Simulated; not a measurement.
All-electron atom: neutral californium in [Rn] 5f10 7s1.5 7p0.5 (fractional occupations, a model configuration). All-electron calculation, scalar-relativistic Kohn-Sham, PBE, spin-polarised, spherical densities, finite nucleus; open shells are filled with parallel spins first (spin-orbit coupling, left out, can overturn this in heavy ions); Fermi nuclear charge, rms radius 5.84 fm (estimated from 0.836 A^(1/3) + 0.57 fm). Program: a radial shooting solver on a logarithmic mesh with Libxc functionals.

Radial electron density D(r) = 4 pi r^2 rho(r):

r (bohr),D(r) (e/bohr),spin D(r)
0.001965,65.95,0.000533
0.002325,77.64,0.000611
0.00275,90.18,0.000685
0.003279,103.7,0.000752
0.003879,116.4,0.000793
0.004588,127.8,0.000802
0.005428,137.0,0.000766
0.006421,142.9,0.000678
0.007595,144.7,0.000537
0.008985,142.4,0.000358
0.01063,136.9,0.000176
0.01257,130.4,0.0000494
0.01487,126.1,0.0000440
0.01759,127.9,0.000209
0.02081,138.1,0.000523
0.02462,156.2,0.000844
0.02912,177.2,0.000905
0.03445,193.0,0.000469
0.04075,195.6,-0.000245
0.04821,183.6,0.000262
0.05703,165.3,0.00595
0.06746,155.6,0.0246
0.0798,163.9,0.0691
0.0944,183.0,0.157
0.1126,190.9,0.317
0.1332,171.7,0.542
0.1575,139.0,0.808
0.1863,121.5,1.03
0.2204,130.1,1.06
0.2607,141.8,0.817
0.3084,128.7,0.367
0.3649,93.19,0.0147
0.4316,61.80,0.147
0.5106,49.77,0.959
0.604,48.27,2.25
0.7145,43.64,3.47
0.8452,34.07,4.08
0.9998,24.79,3.91
1.183,18.31,3.14
1.399,13.50,2.14
1.655,9.188,1.26
1.958,5.516,0.679
2.316,2.971,0.390
2.74,1.576,0.289
3.241,0.9405,0.262
3.864,0.6359,0.243
4.571,0.4441,0.207
5.407,0.2817,0.154
6.397,0.1570,0.101
7.567,0.07772,0.0585
8.951,0.03473,0.0298
10.59,0.01376,0.0129
12.53,0.004541,0.00443
14.82,0.001148,0.00114
17.53,0.0002087,0.000208

D(r) has 4 maxima, at r = 0.00753, 0.0385, 0.109, 0.265 bohr, and minima at 0.0156, 0.0680, 0.189 bohr, inside which lie 1.82, 10.73, 30.16 electrons.

The run behind this took 0.48 s of wall time on one thread (processor not recorded).
